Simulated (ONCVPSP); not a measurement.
# Pseudopotentials across the periodic table

Generated with ld1.x 7.5 (TM, RRKJ, ultrasoft, PAW), atompaw 4.2 or ONCVPSP 4.0.1. The cutoff is in Ry: for ld1.x and atompaw files where the sum of valence levels is converged to 10 mRy in a Bessel basis, for ONCV files where the hardest occupied wave has 1 mHa per electron of residual kinetic energy. The error is the largest all-electron minus pseudo excitation energy over each file’s own four to seven test configurations (ionisations up to +4, promotions, holes and added fractions of an electron), all of which were solved. The labels leave out finer settings (local radius, basis sizes, second energies), which also bear on the numbers. Spin-polarised tests are not counted. The rows are a selection from randomly drawn settings: files with unsolved tests, undetermined cutoffs or missed reference levels are left out.

A true bound ghost makes a file unfit for plane-wave use even where its test errors are small: the radial tests pick states by their node count and pass the ghost by.

| element | potential | cutoff (Ry) | largest error (meV) | bound ghosts |
| --- | --- | --- | --- | --- |
| O | ONCV, PBE, scalar-relativistic, rc 0.65/1.90/1.90 (spd), local smoothed, core correction yes, reference 2s2 2p2, qcut 9.9/9/5, projectors 3/1/2 | 86 | +2482 | s, d |
| S | ONCV, LDA (Perdew-Wang 92), scalar-relativistic, rc 1.30/1.65/1.70 (spd), local smoothed, core correction yes, reference 3s2 3p2, qcut 6.2/5.7/6.5, projectors 1/2/2 | 28 | +11 | none |
| S | ONCV, LDA (Perdew-Wang 92), scalar-relativistic, rc 1.50/1.50 (sp), local s, core correction yes, reference 3s2 3p4, qcut 3.7/4.8, projectors 0/1 | 97 | +169 | none |
| Nb | ONCV, revPBE, fully relativistic, rc 1.95/1.95/1.95 (spd), local d, core correction yes, reference 4s2 4p6 4d3 5s2, qcut 6.6/7.4/8, projectors 2/2/0 | 35 | -14 | none |
| Re | ONCV, PBE, fully relativistic, rc 1.60/1.60/2.70 (spd), local smoothed, core correction no, reference 5s2 5p6 5d5 6s2, qcut 9.7/8.2/6.3, projectors 3/3/2 | 57 | -201 | none |
| Ir | ONCV, PBE, scalar-relativistic, rc 1.65/1.45/2.50 (spd), local smoothed, core correction yes, reference 5s2 5p6 5d8 6s1, qcut 9.4/10.8/6, projectors 2/1/2 | 73 | +20 | none |
| Ra | ONCV, PBEsol, scalar-relativistic, rc 3.00/3.00/2.70 (spd), local smoothed, core correction yes, reference 6s2 6p6 7s1 7p1, qcut 4.3/4.9/3.9, projectors 2/2/2 | 15 | -54 | none |
| Pa | ONCV, PBE, scalar-relativistic, rc 2.55/2.60/4.00/1.45 (spdf), local smoothed, core correction no, reference 5f2 6s2 6p6 6d1 7s1, qcut 5.7/5.8/4.1/6.9, projectors 2/3/1/2 | 185 | -7.1 | s |

Q: Fill in the row for Rb: ONCV, LDA (Perdew-Zunger), scalar-relativistic, rc 2.00/2.40/1.90 (spd), local smoothed, core correction yes, reference 4s2 4p6 5s0.5 5p0.5, qcut 6.8/7.3/5.8, projectors 2/2/3.

A: cutoff 32 Ry, largest error -8.8 meV, bound ghosts: none.

Cost: 9 timed runs behind this took 1.4 to 7.9 s of wall time each (median 5.3 s), on one thread (processor not recorded). Launch command of the longest: `oncvpsp.x < Pa.dat > Pa.out`.
